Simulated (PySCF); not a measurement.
Species: C10H16.
SMILES with atom numbers: `[CH2:1]=[CH:2][C@:3]12[CH2:4][CH2:5][C@:6]([CH2:7][CH3:8])([CH2:9]1)[CH2:10]2`

NICS = −σ at a ghost point: NICS(0) at the centroid of the ring atoms, NICS(1) 1 Å to either side along the normal of their mean plane, zz for the tensor component along that normal. Level: GIAO PBE0/pcSseg-1 (PySCF, non-relativistic, gas phase) on the GFN2-xTB geometry, one conformer.

Ring bond lengths (Å), with Mayer bond orders in brackets: C3–C4 1.539 (1.00), C4–C5 1.544 (1.03), C5–C6 1.535 (0.99), C6–C9 1.541 (0.94), C9–C3 1.545 (0.92); C3–C9 1.545 (0.92), C9–C6 1.541 (0.94), C6–C10 1.541 (0.92), C10–C3 1.540 (0.94).

Give the NICS values of each ring in ppm.

```json
{"ring": "C3–C4–C5–C6–C9", "type": "5-membered carbocycle; formal bonds all single", "NICS(0)": "-7.1", "NICS(1), two faces": "-3.8 / -20.7", "NICS(1)zz, two faces": "-4.1 / -19.4", "rms pucker (Å)": "0.33", "centre to ring atoms, mean (Å)": "1.24"}
{"ring": "C3–C9–C6–C10", "type": "4-membered carbocycle; formal bonds all single", "NICS(0)": "-12.2", "NICS(1), two faces": "-10.9 / -5.2", "NICS(1)zz, two faces": "-18.6 / -1.2", "rms pucker (Å)": "0.23", "centre to ring atoms, mean (Å)": "1.06"}
```

What can be read from them?

- C3–C4–C5–C6–C9: mean NICS(1)zz -11.8 ppm, shielded. C3, C4, C5, C6, C9 have four or more neighbours, so the value isn't read as a sign of a π ring current. The two faces differ by 15.3 ppm, so no symmetry operation interchanges them. NICS(0) lies 5 ppm above the mean NICS(1).
- C3–C9–C6–C10: mean NICS(1)zz -9.9 ppm, shielded. C3, C6, C9, C10 have four or more neighbours, and the NICS criterion for π rings isn't applied. The two faces differ by 17.4 ppm, so no symmetry operation interchanges them.

What is the mean of the two in-plane components of NICS at the second NICS(1) probe listed for ring C3–C9–C6–C10, 1 Å off the ring?

The isotropic value is a third of the trace: (3 × -5.2 − (-1.2))/2 = -7.2 ppm.

The PBE0/pcSseg-1 NMR shielding run behind this (26 atoms in its input) took 2.2 min on one thread of Arm Neoverse N1, with a peak memory of 1.1 GiB. The machine was shared with other jobs.
